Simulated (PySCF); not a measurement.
Input for PySCF:
```python
from pyscf import gto, scf, mcscf
import numpy

mol = gto.M(
    atom='''
B     0.46301908    0.07291379    0.57680774
C    -0.74512825   -0.42230899   -0.35991238
C    -1.86232999    0.56375091   -0.45683831
C    -2.23066529    1.17183391   -1.56905718
H    -1.13487807   -1.35600917    0.05907529
H    -0.37575873   -0.65554333   -1.36133249
H    -2.36220544    0.78280727    0.47635528
H    -1.74247156    0.97791612   -2.51088637
H    -3.03341143    1.88894278   -1.58980640
O     0.29860090    1.14921292    1.37214678
H     1.06934978    1.36760958    1.89787066
O     1.67432058   -0.54948349    0.63769323
C     2.02219832   -1.68360590   -0.11532946
H     2.06246813   -1.35429623   -1.60977385
H     3.01413322   -1.99945884    0.20988207
H     1.31136379   -2.49830369    0.04569688
''',
    basis='sto-3g',
    verbose=4,
)

mf = scf.RHF(mol)
mf.kernel()
mc = mcscf.CASSCF(mf, 3, 4)
mc.fix_spin_(ss=0.0)
mc = mc.newton()
mc.kernel()
occ = numpy.linalg.eigvalsh(mc.fcisolver.make_rdm1(mc.ci, mc.ncas, mc.nelecas))[::-1]
ss = mc.fcisolver.spin_square(mc.ci, mc.ncas, mc.nelecas)[0]
print('natural occupations', occ.round(4), ' <S^2>', round(ss, 4))
```

Q: In this molecule, CH2=CH–CH2–B(OH)(OCH3), one C–H bond of the methoxy group (C13–H14) is stretched to 1.4 times its length. What does this run give for the natural occupations of the active orbitals, SCF-reference dipole moment, SCF-reference Mulliken (on the basis functions themselves) charges in atom order, nuclear repulsion energy, number of basis functions?

A: 
The natural occupations of the active orbitals comes out as 2.00, 1.91, 0.09, the SCF-reference dipole moment is 1.77 D and the SCF-reference Mulliken (on the basis functions themselves) charges in atom order is B1 0.52, C2 -0.23, C3 -0.04, C4 -0.15, H5 0.05, H6 0.05, H7 0.06, H8 0.05, H9 0.06, O10 -0.38, H11 0.22, O12 -0.35, C13 0.02, H14 0.00, H15 0.07, H16 0.06. The nuclear repulsion energy comes out as 283.7429 Eh. The number of basis functions is 44.
